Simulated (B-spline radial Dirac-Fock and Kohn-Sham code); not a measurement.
**Magnetic form factor of the 5f shell of Pa**

System: the Pa atom, 1s2 2s2 2p6 3s2 3p6 3d10 4s2 4p6 4d10 4f14 5s2 5p6 5d10 5f1 6s2 6p6 6d2 7s2 (not the ground configuration).

These are calculated numbers from an atomic code on a B-spline grid; the model is Dirac-Fock orbitals of the configuration average with a finite nucleus. ⟨j_K⟩ is the integral of the 5f radial density with the spherical Bessel function j_K(4πsr), s = sin θ/λ.

| s (Å⁻¹) | ⟨j0⟩ | ⟨j2⟩ | ⟨j4⟩ | ⟨j6⟩ |
| --- | --- | --- | --- | --- |
| 0 | 1.0000 | 0.0000 | 0.0000 | 0.0000 |
| 0.05 | 0.9547 | 0.0179 | 0.0002 | 0.0000 |
| 0.1 | 0.8331 | 0.0636 | 0.0023 | 0.0001 |
| 0.15 | 0.6691 | 0.1189 | 0.0092 | 0.0006 |
| 0.2 | 0.4975 | 0.1671 | 0.0219 | 0.0023 |
| 0.25 | 0.3427 | 0.1988 | 0.0390 | 0.0059 |
| 0.3 | 0.2167 | 0.2118 | 0.0575 | 0.0115 |
| 0.35 | 0.1221 | 0.2086 | 0.0749 | 0.0188 |
| 0.4 | 0.0562 | 0.1936 | 0.0891 | 0.0272 |
| 0.45 | 0.0140 | 0.1711 | 0.0991 | 0.0358 |
| 0.5 | -0.0103 | 0.1452 | 0.1046 | 0.0439 |
| 0.6 | -0.0243 | 0.0938 | 0.1037 | 0.0569 |
| 0.7 | -0.0162 | 0.0521 | 0.0917 | 0.0640 |
| 0.8 | -0.0025 | 0.0236 | 0.0744 | 0.0651 |
| 0.9 | 0.0093 | 0.0067 | 0.0562 | 0.0616 |
| 1 | 0.0169 | -0.0016 | 0.0397 | 0.0551 |
| 1.1 | 0.0204 | -0.0042 | 0.0261 | 0.0470 |
| 1.2 | 0.0208 | -0.0035 | 0.0157 | 0.0385 |
| 1.4 | 0.0163 | 0.0015 | 0.0034 | 0.0231 |
| 1.6 | 0.0099 | 0.0064 | -0.0009 | 0.0118 |

Radial moments of the shell: ⟨r²⟩ = 2.534, ⟨r⁴⟩ = 13.54, ⟨r⁶⟩ = 145.8 in powers of bohr.
